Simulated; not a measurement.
`[CH3][Al]([F])[N]=C=O`, charge 0, multiplicity 1.

Give a relaxed structure at PBE0-D4/def2-TZVP. (Estimate.)

Computed: 
Cartesian coordinates in Å:
```
C 1.149 0.980 0.800
Al -0.593 0.269 0.392
F -1.945 0.779 1.180
N -0.842 -0.965 -0.842
C -1.053 -1.799 -1.671
O -1.251 -2.613 -2.482
H 1.824 0.183 1.126
H 1.600 1.430 -0.089
H 1.110 1.737 1.585
```
Point group Cs.
This is one stationary point; other conformers may exist.

Wall-clock time of a run on this molecule: PBE0-D4/def2-TZVP vibrational analysis, 68 s. It ran on 4 threads of Intel Xeon Platinum 8581C. Shared host; development build.
